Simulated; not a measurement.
Reactions of C2H8OSi2 (`C=C[SiH2]O[SiH3]`).

Computed with an electronic-structure code on PBE0-D4/def2-TZVP structures; ΔE is electronic, products minus reactants. CCSD(T)/CBS adds triple-zeta CCSD(T) − MP2 to the extrapolated MP2 energy (def2 sets, frozen cores). This one scheme is used for every species. Functionals use def2-TZVPP. Each species was taken in one conformer, which may not be the lowest.

| reaction | r2SCAN-D4 (kJ/mol) | CCSD(T)/CBS(def2) (kJ/mol) |
| --- | --- | --- |
| `C=C[SiH2]O[SiH3]` + `CF` → `FC[SiH2]O[SiH3]` + `C=C` | 21 | 23 |
| `C=C[SiH2]O[SiH3]` + `O[SiH](O)[SiH3]` → `C=C[Si](O)(O)[SiH3]` + `[SiH3]O[SiH3]` | -4 | -4 |
| `C=C[SiH2]O[SiH3]` + H₂S → `C=C[SiH2]S` + `O[SiH3]` | 46 | 51 |
| `C=C[SiH2]O[SiH3]` + `CC` → `CC[SiH2]O[SiH3]` + `C=C` | 11 | 9 |
| `C=C[SiH2]O[SiH3]` + `C[O][Al]([OH])[OH]` → `C[O][Al]([OH])[O][SiH3]` + `C=C[SiH2]O` | -4 | -2 |
| `C=C[SiH2]O[SiH3]` + `[CH3][Al]([OH])[SiH3]` → `[CH3][Al]([SiH3])[O][SiH3]` + `C=C[SiH2]O` | -3 | -2 |
| `C=C[SiH2]O[SiH3]` + `N=C(N)O` → `N/C(O)=N\[SiH3]` + `C=C[SiH2]O` | 34 | 41 |
| `C=C[SiH2]O[SiH3]` + `C[SiH2]N` → `C[SiH2]N[SiH3]` + `C=C[SiH2]O` | 48 | 49 |
| `C=C[SiH2]O[SiH3]` + `O[SiH2]F` → `C=C[SiH2]O[SiH2]F` + `O[SiH3]` | 1 | 2 |
| `C=C[SiH2]O[SiH3]` + `C=C(N)[SiH3]` → `C=C(N)[SiH2][SiH3]` + `C=C[SiH2]O` | 96 | 104 |

Largest T1 diagnostic: 0.013, for `N/C(O)=N\[SiH3]`.

Wall-clock times of runs on species here: PBE0-D4/def2-TZVP vibrational analysis (21 runs), 2.9 s to 4 min each. They ran on 2 to 4 threads of various AMD EPYC, Arm Neoverse and Intel Xeon processors (where recorded), plus one NVIDIA H100 GPU for 3 of the runs. Some shared hosts and GPUs; development build.
